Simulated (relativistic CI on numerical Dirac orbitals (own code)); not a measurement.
# Lr66+: q coefficients and field-shift factors

Method of calculation: Dirac-Coulomb-Breit CI, orbitals from a KLI potential per configuration, derivatives by finite differences, unscaled Slater integrals, QED left out (own radial code, finite nucleus).

Configurations in the expansion (outside the closed core [Ar] 3d10): 4s²4p⁶4d, 4s²4p⁶4f, 4s²4p⁵4d², 4s²4p⁵4d4f, 4s4p⁶4d², 4s4p⁶4d4f. Double excitations out of closed p, d and f shells are left out; levels of such configurations are missing from the list, as are those of other unlisted configurations, and high levels can miss mixing partners.

With x = (α/α₀)² − 1 an excitation energy changes as ω = ω₀ + qx; K = 2q/ω₀ is the relative enhancement. Terms are leading LS components, so labels can repeat. The field-shift factor is F = δν/δ⟨r²⟩ for the transition from the lowest level.

Lowest level 4s²4p⁶4d ²D3/2.

```
            Level  ω₀ (cm⁻¹)   q (cm⁻¹)  F (GHz/fm²)
   4s²4p⁶4d ²D5/2     868248     908200          135
 4s²4p⁵4d² ⁴D°3/2    2133595     186600          163
 4s²4p⁵4d² ⁴D°1/2    2162677     208100          171
 4s²4p⁵4d² ⁴F°5/2    2183699     192400          163
 4s²4p⁵4d² ²G°7/2    2195330     184000          156
 4s²4p⁵4d² ²P°3/2    2314110     199800          168
 4s²4p⁵4d² ⁴D°5/2    2960985   1.09e+06          294
 4s²4p⁵4d² ⁴G°9/2    2998788  1.089e+06          285
 4s²4p⁵4d² ⁴F°7/2    3013308  1.095e+06          292
 4s²4p⁵4d² ⁴D°3/2    3042024    1.1e+06          300
 4s²4p⁵4d² ⁴P°5/2    3046358  1.096e+06          297
4s²4p⁵4d² ²H°11/2    3058221  1.089e+06          285
 4s²4p⁵4d² ²G°7/2    3066387   1.09e+06          297
```

At this charge energies of transitions that change n are usually good to better than 1 %, and those within a shell (Δn = 0) to a few per cent.

(1) Which transition from the lowest level has the largest |K|?

Results:

(1) 4s²4p⁶4d ²D5/2 at 868248 cm⁻¹, K = 2.09.
